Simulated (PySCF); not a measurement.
H₆AlP (SMILES P.[AlH3]), singlet, at a GFN2-xTB geometry (such geometries of metal compounds can be far from the true shape); PBE/6-31G, IEF-PCM(chloroform) (PySCF).

The PySCF input:
```python
from pyscf import gto, scf, dft, solvent

mol = gto.Mole()
mol.atom = '''
    Al    0.55326020    1.01887753    0.71778948
    H     1.56267141   -0.06604583    1.26732492
    H     1.03340680    1.93587076   -0.45521414
    H    -0.62532286    1.46549649    1.64008998
    P    -0.51058897   -0.80591906   -0.61411169
    H     0.58135661   -1.33626371   -1.27722723
    H    -1.43998354   -1.26896666   -1.53279049
    H    -0.64567660   -1.88671303    0.23822923
'''
mol.basis = '6-31g'
mol.verbose = 4
mol.build()

mf = dft.RKS(mol)
mf.xc = 'pbe'
mf = mf.PCM()
mf.with_solvent.method = 'IEF-PCM'
mf.with_solvent.eps = 4.7113
mf.kernel()
mf.analyze()
```

### Question
Write the output that PySCF gives for this input, abridged.

### Answer

```
PySCF version 2.14.0

[INPUT] verbose = 4
[INPUT] num. atoms = 8
[INPUT] num. electrons = 34
[INPUT] charge = 0
[INPUT] spin (= nelec alpha-beta = 2S) = 0
[INPUT] symmetry False subgroup None
[INPUT] Mole.unit = angstrom
[INPUT] Symbol           X                Y                Z      unit          X                Y                Z       unit  Magmom
[...]
nuclear repulsion = 88.2773889949075
number of shells = 26
number of NR pGTOs = 116
number of NR cGTOs = 38
basis = 6-31g
ecp = {}

******** <class 'pyscf.solvent._attach_solvent.PCMRKS'> ********
method = PCMRKS
initial guess = minao
damping factor = 0
level_shift factor = 0
DIIS = <class 'pyscf.scf.diis.CDIIS'>
diis_start_cycle = 1
diis_space = 8
diis_damp = 0
SCF conv_tol = 1e-09
SCF conv_tol_grad = None
SCF max_cycles = 50
direct_scf = True
direct_scf_tol = 1e-13
XC library pyscf.dft.libxc version 7.1.2
    S. Lehtola, C. Steigemann, M. J. T. Oliveira, and M. A. L. Marques,  SoftwareX 7, 1–5 (2018)
XC functionals = pbe
    J. P. Perdew, K. Burke, and M. Ernzerhof,  Phys. Rev. Lett. 77, 3865 (1996)
    J. P. Perdew, K. Burke, and M. Ernzerhof,  Phys. Rev. Lett. 78, 1396 (1997)
    J. P. Perdew, K. Burke, and M. Ernzerhof,  Phys. Rev. Lett. 77, 3865 (1996)
    J. P. Perdew, K. Burke, and M. Ernzerhof,  Phys. Rev. Lett. 78, 1396 (1997)
radial grids:
    Treutler-Ahlrichs [JCP 102, 346 (1995); DOI:10.1063/1.469408] (M4) radial grids

becke partition: Becke, JCP 88, 2547 (1988); DOI:10.1063/1.454033
pruning grids: <function nwchem_prune>
grids dens level: 3
symmetrized grids: False
atomic radii adjust function: <function treutler_atomic_radii_adjust>
small_rho_cutoff = 0
******** <class 'pyscf.solvent.pcm.PCM'> (In testing) ********

WARN: PCM is an experimental feature. It is still in testing.
Features and APIs may be changed in the future.

lebedev_order = 29 (302 grids per sphere)
eps = 4.7113
frozen = False
Set gradient conv threshold to 3.16228e-05
Initial guess from minao.
tot grids = 97208
PCM E_diel = -0.000627136976063961
Solvent Energy = -0.000627136976063961
init E= -586.777347846907
[...]
PCM E_diel = -0.0138107058986625
Solvent Energy = -0.0138107058986625
cycle= 1 E= -586.935144063537  delta_E= -0.158  |g|= 0.145  |ddm|=  2.2
[...]
PCM E_diel = -0.00864297844764012
Solvent Energy = -0.00864297844764012
cycle= 2 E= -586.942514556789  delta_E= -0.00737  |g|= 0.0622  |ddm|= 0.37
[...]
PCM E_diel = -0.0105478347664063
Solvent Energy = -0.0105478347664063
cycle= 3 E= -586.944547139218  delta_E= -0.00203  |g|= 0.00824  |ddm|= 0.134
[...]
PCM E_diel = -0.0104398291640495
Solvent Energy = -0.0104398291640495
cycle= 4 E= -586.944570055456  delta_E= -2.29e-05  |g|= 0.00298  |ddm|= 0.016
[...]
PCM E_diel = -0.0104146352308281
Solvent Energy = -0.0104146352308281
cycle= 5 E= -586.944573682347  delta_E= -3.63e-06  |g|= 0.000314  |ddm|= 0.00513
[...]
PCM E_diel = -0.0104167009357208
Solvent Energy = -0.0104167009357208
cycle= 6 E= -586.944573727907  delta_E= -4.56e-08  |g|= 5.98e-05  |ddm|= 0.000755
[...]
PCM E_diel = -0.0104162642748602
Solvent Energy = -0.0104162642748602
cycle= 7 E= -586.944573729816  delta_E= -1.91e-09  |g|= 1.03e-05  |ddm|= 0.000151
[...]
PCM E_diel = -0.0104162388623736
Solvent Energy = -0.0104162388623736
cycle= 8 E= -586.944573729872  delta_E= -5.51e-11  |g|= 1.44e-06  |ddm|= 2.52e-05
[...]
PCM E_diel = -0.0104162144790056
Solvent Energy = -0.0104162144790056
Extra cycle  E= -586.944573729872  delta_E= -2.27e-13  |g|= 9.48e-07  |ddm|= 5.47e-06
converged SCF energy = -586.944573729872
**** SCF Summaries ****
Total Energy =                        -586.944573729871763
Nuclear Repulsion Energy =              88.277388994907497
One-electron Energy =                 -987.721391471333732
Two-electron Energy =                  312.509844961033593
Two-electron Coulomb Energy =          356.278669561599997
DFT Exchange-Correlation Energy =      -43.768824600566411
HOMO-LUMO gap [eV] =                     5.999963382729372
**** MO energy ****
[...]
 ** Mulliken pop on meta-lowdin orthogonal AOs  **
 ** Mulliken pop  **
[...]
 ** Mulliken atomic charges  **
charge of    0Al =      0.03699
charge of    1H =     -0.12685
charge of    2H =     -0.12661
charge of    3H =     -0.12619
charge of    4P =      0.09921
charge of    5H =      0.07700
charge of    6H =      0.08964
charge of    7H =      0.07682
Dipole moment(X, Y, Z, Debye): -1.90259, -4.08874, -2.68813
```
